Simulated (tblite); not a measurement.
Species: C4H7AlAsF3.
SMILES with atom numbers: `[CH3:1][Al:2]([AsH2:3])[CH2:4][C:5]([F:6])=[C:7]([F:8])[F:9]` (hydrogens: H10, H11, H12 on C1; H13, H14 on As3; H15, H16 on C4)

Computed with GFN2-xTB (tblite), gas phase: L-BFGS steps from a force-field or distance-geometry start until the largest atomic force falls under 0.01 eV/Å.

Step 119: E = -808.4791 eV
```
atom  x, y, z in Å  |  force x, y, z in eV/Å
C1      2.5417   -0.8480    0.6265    0.026   0.011   0.025
Al2     1.0983    0.4206    0.1265    0.020  -0.003  -0.018
As3     0.5888    2.7426    0.5324    0.001   0.040  -0.012
C4     -0.2303   -0.6109   -1.0904    0.001   0.010   0.011
C5     -1.2982   -0.5103   -0.0968   -0.019   0.010  -0.001
F6     -0.8130   -0.6630    1.1865   -0.004  -0.011  -0.015
C7     -2.5655   -0.1330   -0.2285    0.002  -0.012   0.012
F8     -3.1403    0.0559   -1.4190   -0.012  -0.011   0.016
F9     -3.4363    0.0843    0.7599    0.020   0.000  -0.012
H10     2.9510   -1.3325   -0.2700   -0.021  -0.022   0.043
H11     2.2133   -1.6529    1.2951    0.003  -0.002  -0.048
H12     3.3888   -0.3635    1.1255   -0.011   0.015   0.005
H13    -0.2606    2.5819   -0.7198    0.011   0.001   0.009
H14    -0.5844    2.2467    1.3496    0.000  -0.023   0.002
H15     0.1501   -1.6405   -1.1075   -0.024  -0.010  -0.010
H16    -0.6108   -0.3684   -2.0814    0.007   0.007  -0.005
```

Step 120: E = -808.4796 eV
```
atom  x, y, z in Å  |  force x, y, z in eV/Å
C1      2.5381   -0.8464    0.6294    0.026   0.012   0.024
Al2     1.1011    0.4248    0.1199    0.014   0.001  -0.009
As3     0.5916    2.7464    0.5256   -0.002   0.036  -0.004
C4     -0.2299   -0.6081   -1.0933   -0.005   0.015   0.019
C5     -1.2953   -0.5137   -0.0958   -0.022   0.019  -0.009
F6     -0.8065   -0.6693    1.1855   -0.010  -0.009  -0.018
C7     -2.5635   -0.1373   -0.2243   -0.009  -0.005  -0.002
F8     -3.1406    0.0556   -1.4138    0.006  -0.018   0.030
F9     -3.4345    0.0776    0.7644    0.032  -0.006  -0.009
H10     2.9494   -1.3329   -0.2645   -0.021  -0.035   0.037
H11     2.1981   -1.6480    1.2960    0.009  -0.009  -0.051
H12     3.3863   -0.3696    1.1332   -0.012   0.024   0.012
H13    -0.2625    2.5829   -0.7214    0.007   0.004  -0.006
H14    -0.5778    2.2450    1.3455    0.004  -0.019   0.007
H15     0.1530   -1.6365   -1.1159   -0.025  -0.012  -0.012
H16    -0.6143   -0.3614   -2.0818    0.007   0.002  -0.008
```

Step 121: E = -808.4802 eV
```
atom  x, y, z in Å  |  force x, y, z in eV/Å
C1      2.5342   -0.8453    0.6331    0.017   0.012   0.014
Al2     1.1049    0.4298    0.1128    0.009   0.008   0.002
As3     0.5938    2.7519    0.5180   -0.005   0.023   0.009
C4     -0.2285   -0.6038   -1.0971   -0.005   0.013   0.018
C5     -1.2914   -0.5149   -0.0960   -0.040   0.030  -0.006
F6     -0.7976   -0.6715    1.1835   -0.019  -0.006  -0.026
C7     -2.5617   -0.1430   -0.2201    0.013  -0.003  -0.011
F8     -3.1436    0.0507   -1.4073    0.017  -0.022   0.028
F9     -3.4305    0.0706    0.7704    0.031  -0.011   0.006
H10     2.9473   -1.3357   -0.2574   -0.016  -0.044   0.020
H11     2.1805   -1.6438    1.2959    0.010  -0.017  -0.040
H12     3.3834   -0.3780    1.1426   -0.007   0.035   0.022
H13    -0.2669    2.5845   -0.7222    0.002   0.006  -0.027
H14    -0.5706    2.2424    1.3413    0.012  -0.014   0.012
H15     0.1549   -1.6319   -1.1255   -0.022  -0.010  -0.013
H16    -0.6157   -0.3528   -2.0835    0.004   0.000  -0.008
```

Step 122: E = -808.4808 eV
```
atom  x, y, z in Å  |  force x, y, z in eV/Å
C1      2.5307   -0.8450    0.6365    0.001   0.007  -0.002
Al2     1.1088    0.4342    0.1060    0.004   0.019   0.010
As3     0.5965    2.7574    0.5114   -0.010   0.004   0.015
C4     -0.2269   -0.5992   -1.1014   -0.008   0.008   0.009
C5     -1.2875   -0.5143   -0.0972   -0.022   0.026  -0.010
F6     -0.7890   -0.6694    1.1805   -0.020  -0.005  -0.020
C7     -2.5599   -0.1494   -0.2164    0.000   0.009  -0.020
F8     -3.1486    0.0417   -1.4005    0.023  -0.022   0.019
F9     -3.4250    0.0635    0.7771    0.025  -0.015   0.021
H10     2.9464   -1.3411   -0.2489   -0.008  -0.042   0.000
H11     2.1634   -1.6406    1.2949    0.008  -0.023  -0.019
H12     3.3794   -0.3854    1.1524    0.004   0.043   0.033
H13    -0.2723    2.5888   -0.7218    0.002   0.006  -0.044
H14    -0.5629    2.2401    1.3378    0.019  -0.008   0.019
H15     0.1555   -1.6276   -1.1355   -0.019  -0.006  -0.009
H16    -0.6160   -0.3446   -2.0863   -0.001   0.000  -0.004
```

Problem. Estimate the geometry and energy of step 123. (The exact step hangs on the optimiser's Hessian estimate; all steps are aligned on step 122, rigid shifts and turns removed.)

Solution. E = -808.4814 eV, largest force 0.054 eV/Å
```
atom  x, y, z in Å  |  force x, y, z in eV/Å
C1      2.5262   -0.8460    0.6395   -0.012   0.001  -0.015
Al2     1.1118    0.4383    0.0996    0.004   0.023   0.013
As3     0.6004    2.7629    0.5062   -0.013  -0.009   0.012
C4     -0.2254   -0.5942   -1.1073   -0.003   0.001  -0.003
C5     -1.2832   -0.5120   -0.1002   -0.016   0.018  -0.003
F6     -0.7792   -0.6622    1.1764   -0.019  -0.006  -0.019
C7     -2.5587   -0.1570   -0.2131    0.013   0.014  -0.020
F8     -3.1556    0.0280   -1.3935    0.014  -0.019   0.002
F9     -3.4176    0.0553    0.7854    0.011  -0.015   0.031
H10     2.9463   -1.3490   -0.2396   -0.002  -0.029  -0.012
H11     2.1461   -1.6387    1.2937    0.007  -0.022   0.002
H12     3.3724   -0.3912    1.1629    0.008   0.040   0.036
H13    -0.2776    2.5963   -0.7207    0.007   0.005  -0.049
H14    -0.5536    2.2397    1.3366    0.021  -0.004   0.026
H15     0.1566   -1.6228   -1.1460   -0.016  -0.001  -0.003
H16    -0.6162   -0.3383   -2.0912   -0.007   0.005   0.000
```

The energy changes by -0.0006 eV. The first-order estimate −F·Δx gives -0.0008 eV and the mean of the old and new forces, exact on a quadratic surface, -0.0006 eV. The step makes an angle of 82° with the force vector and moves no atom by more than 0.017 Å.

What follows is the cost of the whole relaxation. Time: 2.3 s wall. Hardware: Arm Neoverse N1, one thread, shared host with 64 logical CPUs at a one-minute load of 60.
